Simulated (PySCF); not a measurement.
Ligand exchange on a metal centre used in film growth or etching (Zn OH-N(CH3)2). Gas-phase values, no solvent. One relaxed conformer stands for each flexible species; it need not be the lowest.

Quantity: redistribution energy (mixed species minus the weighted end members), in kJ/mol.

Case: 1 of 2 OH replaced by N(CH3)2: [Zn(OH)(N(CH3)2)]. The other species in the difference include [Zn(OH)2] (neutral, multiplicity 1). Geometry of [Zn(OH)(N(CH3)2)] (neutral, multiplicity 1, Å):

```xyz
12

Zn     0.0567    -0.1235    -0.0659
O      0.4903     1.3231    -1.0114
H      0.6569     1.1012    -1.9472
N     -0.4192    -1.3973     1.1447
C      0.5666    -2.3074     1.6924
C     -1.7641    -1.9368     1.1651
H      0.3244    -2.5666     2.7547
H      0.6441    -3.2845     1.1432
H      1.5789    -1.8500     1.6963
H     -1.8883    -2.8819     0.5703
H     -2.0793    -2.1845     2.2108
H     -2.4993    -1.2017     0.7737
```

### Question
Give the redistribution energy (mixed species minus the weighted end members) at the level B3LYP/3-21G // BP86-D3(BJ)/def2-SVP (PySCF).

### Answer
-4.65 kJ/mol.
